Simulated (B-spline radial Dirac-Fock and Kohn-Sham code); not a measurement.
The Fr atom: differential elastic cross section for electrons at 1 keV

Level of theory: relativistic (Dirac) partial waves in the static field of the Dirac-Fock atom with Furness-McCarthy exchange, without polarisation or absorption potentials; a radial B-spline solver.

Input file task.json (cfg lists n, l and occupation; rrms is the nuclear radius in fm):

```json
{"items": [{
  "Z": 87,
  "q": 0,
  "cfg": [[1, 0, 2], [2, 0, 2], [2, 1, 6], [3, 0, 2], [3, 1, 6], [3, 2, 10], [4, 0, 2], [4, 1, 6], [4, 2, 10], [4, 3, 14], [5, 0, 2], [5, 1, 6], [5, 2, 10], [6, 0, 2], [6, 1, 6], [7, 0, 1]],
  "A": 223,
  "rrms": 5.6951,
  "do": "elastic",
  "energies": [[1000, 0]],
  "theta": [0, 1, 2, 3, 5, 7, 10, 15, 20, 25, 30, 40, 50, 60, 70, 80, 90, 100, 110, 120, 130, 140, 150, 160, 170, 180]
}]}
```

Launch: `python xray2_run.py task.json out`

```
θ (°)  dσ/dΩ (Å²/sr)  Sherman function
    0            125             0.000
    1            114             0.000
    2           89.4             0.000
    3           63.7             0.000
    5           30.7             0.000
    7           15.9            -0.001
   10           6.51            -0.002
   15           1.95            -0.006
   20          0.851            -0.005
   25          0.453             0.008
   30          0.288             0.030
   40          0.158             0.042
   50         0.0727            -0.038
   60         0.0304            -0.204
   70         0.0453            -0.003
   80         0.0618             0.126
   90         0.0342             0.253
  100        0.00150             0.986
  110         0.0237            -0.288
  120         0.0795            -0.120
  130         0.0887            -0.075
  140         0.0345            -0.084
  150        0.00831            -0.250
  160         0.0971            -0.033
  170          0.255            -0.011
  180          0.334             0.000
```

Q: What integrated cross sections go with this distribution?

A: The total elastic cross section is 4.00 Å², the first transport cross section 0.745 Å² and the second, weighted with (3/2) sin²θ, 0.755 Å². The mean deflection is ⟨1 − cos θ⟩ = 0.186, and 7.8 % of the collisions scatter beyond 90°.

On this grid of angles the cross section has minima near 60°, 100°, 150°, from interference among the few low partial waves with large phase shifts.

Values without a named source are computed, but for edge energies of neutral atoms, which are taken from tables.
